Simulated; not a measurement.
N4+, configuration [He] 2s1. Method: non-relativistic Kohn-Sham, PBEsol, spin-unpolarised, spherical densities, point nucleus; without spin polarisation the odd electron is poorly described; computed with a radial shooting solver on a logarithmic mesh with Libxc functionals.

Normalised radial functions P(r) = r R(r), r in bohr:

```
   r/bohr * 1s, o 2s, + 2p (the largest magnitude, 1.88, reaches the edge; | marks zero, & curves that meet)
  0.01923                             + o     *
  0.02117                             +  o     *
  0.02349                             +  o      *
  0.02586                             +  o       *
  0.02846                             +  o        *
  0.03158                             +   o        *
  0.03477                             +   o         *
  0.03827                             +   o          *
  0.04246                             +    o          *
  0.04674                             +    o           *
  0.05145                             |+   o            *
  0.05709                             |+    o            *
  0.06284                             |+    o             *
  0.06917                             |+    o               *
  0.07676                             |+    o                *
  0.08449                             |+     o                *
    0.093                             |+     o                 *
   0.1032                             | +    o                  *
   0.1136                             | +    o                  *
    0.125                             | +    o                   *
   0.1387                             |  +   o                   *
   0.1527                             |  +   o                   *
   0.1681                             |   + o                    *
   0.1851                             |   + o                   *
   0.2053                             |    &                    *
    0.226                             |   o +                  *
   0.2488                             |  o  +                *
   0.2761                             | o    +              *
   0.3039                             o       +           *
   0.3345                            o|        +        *
   0.3712                          o  |         +     *
   0.4086                        o    |          + *
   0.4497                       o     |          &
    0.499                     o       |        *  +
   0.5493                   o         |      *     +
   0.6046                 o           |     *       +
   0.6709                o            |   *         +
   0.7385               o             |  *          +
   0.8129              o              | *           +
    0.902              o              |*            +
   0.9929              o              |*           +
    1.093               o             *           +
    1.213                o            *          +
    1.335                  o          *         +
    1.469                   o         *        +
    1.617                     o       *      +
    1.795                       o     *     +
    1.976                        o    *   +
    2.175                          o  *  +
    2.413                           o * +
    2.656                            o*+
    2.924                            o*+
    3.244                             &
    3.571                             &
```

1s: eigenvalue -477.78 eV, 0 radial nodes, <r> = 0.229 bohr, 90 % of the charge inside 0.410 bohr. 2s: eigenvalue -87.166 eV, 1 radial node at r = 0.313 bohr, <r> = 1.06 bohr, 90 % of the charge inside 1.62 bohr. 2p (empty): eigenvalue -77.128 eV, 0 radial nodes, <r> = 0.965 bohr, 90 % of the charge inside 1.56 bohr.

Cost: the run behind this took 0.03 s of wall time on one thread (processor not recorded).
